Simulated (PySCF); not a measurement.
A PySCF script (with the pyscf-properties extension) for the NMR shieldings of SMILES N#CC(C#N)[C@@H](Cl)C[SiH3], C$_{5}$H$_{7}$ClN$_{2}$Si, on a GFN2-xTB geometry:

```python
import basis_set_exchange as bse
import numpy as np
from pyscf import gto, dft
from pyscf.prop import nmr

atoms = """
N     2.416684    2.057093   -0.915510
C     2.096418    0.997240   -0.638762
C     1.665873   -0.343053   -0.291921
C     2.116221   -0.645753    1.053890
N     2.463746   -0.875564    2.115987
C     0.127129   -0.443467   -0.403441
Cl   -0.327950   -2.163063   -0.153204
C    -0.604001    0.437473    0.584823
Si   -2.497878    0.166330    0.554558
H     2.138447   -1.054283   -0.983410
H    -0.166604   -0.201485   -1.428853
H    -0.223466    0.248805    1.590456
H    -0.368117    1.477095    0.346965
H    -2.905920    0.046009   -0.846049
H    -2.835021   -1.039541    1.303669
H    -3.103159    1.345108    1.169326
"""
names = dict.fromkeys(["N", "C", "Cl", "Si", "H"], "pcSseg-1")
basis = {el: gto.basis.parse(bse.get_basis(n, elements=[el], fmt="nwchem")) for el, n in names.items()}
mol = gto.M(atom=atoms, basis=basis, charge=0, verbose=0)
mf = dft.RKS(mol, xc="PBE0")
mf.grids.level = 2
mf.grids.alignment = dft.numint.BLKSIZE   # the property module wants whole blocks of grid points
mf.conv_tol = 1e-9
mf.kernel()

calc = nmr.RKS(mf)   # GIAO
C = mf.mo_coeff
Co = C[:, mf.mo_occ > 0]
resp = mf.gen_response(singlet=True, hermi=2)
def vind(x):   # induced exchange potential for any number of trial vectors
    d = np.einsum("pi,xij,qj->xpq", C, 2 * x.reshape(-1, C.shape[1], Co.shape[1]), Co, optimize=True)
    return np.einsum("xpq,pi,qj->xij", resp(d - d.transpose(0, 2, 1)), C, Co, optimize=True).ravel()
mo1, _ = nmr.rhf.solve_mo1(calc, with_cphf=vind)
sigma = calc.kernel(mo1)
for i, s in enumerate(sigma):   # ppm
    w = np.linalg.eigvalsh((s + s.T) / 2)
    print("%2d %-2s iso %8.1f  s11 %8.1f  s22 %8.1f  s33 %8.1f" % (i, mol.atom_pure_symbol(i), w.mean(), *w))
```

Q: What does it print?

A: 
```
 0 N  iso    -44.8  s11   -216.6  s22   -208.5  s33    290.7
 1 C  iso     70.1  s11    -43.9  s22    -39.5  s33    293.8
 2 C  iso    153.9  s11    139.0  s22    148.7  s33    174.0
 3 C  iso     70.9  s11    -41.2  s22    -36.7  s33    290.6
 4 N  iso    -48.1  s11   -230.0  s22   -213.2  s33    298.9
 5 C  iso    120.5  s11     93.0  s22    122.1  s33    146.4
 6 Cl iso    751.8  s11    566.0  s22    669.5  s33   1019.7
 7 C  iso    169.7  s11    154.0  s22    162.6  s33    192.5
 8 Si iso    419.8  s11    397.5  s22    406.7  s33    455.4
 9 H  iso     27.9  s11     24.0  s22     26.5  s33     33.1
10 H  iso     27.5  s11     24.3  s22     26.5  s33     31.8
11 H  iso     29.8  s11     25.4  s22     30.1  s33     34.0
12 H  iso     30.1  s11     23.7  s22     29.6  s33     37.0
13 H  iso     27.8  s11     24.1  s22     26.4  s33     33.0
14 H  iso     27.5  s11     23.3  s22     26.8  s33     32.3
15 H  iso     27.7  s11     24.1  s22     25.3  s33     33.8
```

These numbers come from an equivalent density-fitted implementation of the same equations, which agrees with the script to about 0.01 ppm for H and up to a few tenths of a ppm for heavy atoms, so last digits may differ.

Q: Turn these shieldings into chemical shifts. Shifts are taken against calculated references (same method and geometry level): 15N (σ = 267.73 ppm) against NH3; 13C (σ = 186.93 ppm) and 29Si (σ = 349.16 ppm) and 1H (σ = 31.72 ppm) vs TMS; 35Cl (σ = 949.78 ppm) vs HCl.

A: Averaging equivalent atoms: N 4: 315.8; N 0: 312.6; C 1: 116.8; C 3: 116.0; C 5: 66.4; C 2: 33.0; C 7: 17.3; Cl 6: 198; Si 8: -70.7; H 10: 4.19; H 13/14/15: 4.04; H 9: 3.82; H 11: 1.90; H 12: 1.61 ppm. Experimental scales use liquid or dissolved standards, which lie at an offset from isolated NH3 (liquid NH3: subtract about 20 ppm). Unscaled 15N shifts of sp2 nitrogen come out 20 to 40 ppm too high even then.

Size and cost of the density-fitted run: 202 basis functions, 97 s wall time on 1 thread of an Intel Xeon, shared host; peak memory 0.91 GiB.
